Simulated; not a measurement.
Initial-state core-level shifts of the seaborgium ion Sg2+ when its valence configuration changes from [Rn] 5f14 6d3 7s1. All-electron calculation, scalar-relativistic Kohn-Sham, r2SCAN, spin-polarised, spherical densities, finite nucleus; open shells are filled with parallel spins first (spin-orbit coupling, left out, can overturn this in heavy ions); meta-GGA in the generalised Kohn-Sham scheme; Fermi nuclear charge, rms radius 5.97 fm (estimated from 0.836 A^(1/3) + 0.57 fm). Program: a radial shooting solver on a logarithmic mesh with Libxc functionals. Shifts are changes of the shell-averaged eigenvalues in eV (positive: less bound); the change of the density at the nucleus, which sets a Mossbauer isomer shift, is in e/bohr^3, on a base of 2.34e+07.

| valence | 2s | 4d | 5d | 6s | density at nucleus |
|---|---|---|---|---|---|
| 5f14 6d2 7s2 | -2.320 | -2.282 | -2.282 | -2.226 | +1009 |
| 5f13.5 6d3 7s1 7p0.5 | -5.879 | -6.047 | -5.514 | -4.220 | +252 |
| 5f14 6d3 7p1 | -1.954 | -1.957 | -1.950 | -1.952 | -1046 |
| 5f14 6d2.5 7s1.5 | -1.182 | -1.164 | -1.162 | -1.131 | +491 |
| 5f12 6d2.5 7s1.5 7p2 | -25.446 | -26.060 | -23.604 | -18.037 | +1733 |
| 5f14 6d2 7s1 7p1 | -4.095 | -4.057 | -4.058 | -4.036 | +41 |
| 5f14 6d4 | +2.111 | +2.077 | +2.089 | +2.084 | -1083 |
| 5f13.5 6d3 7s1.5 | -5.012 | -5.179 | -4.643 | -3.325 | +729 |
| 5f13 6d4 7s1 | -7.610 | -7.986 | -6.883 | -4.290 | +457 |

Time and hardware: 10 timed runs behind this took 0.39 to 0.46 s of wall time each (median 0.44 s), on one thread (processor not recorded).
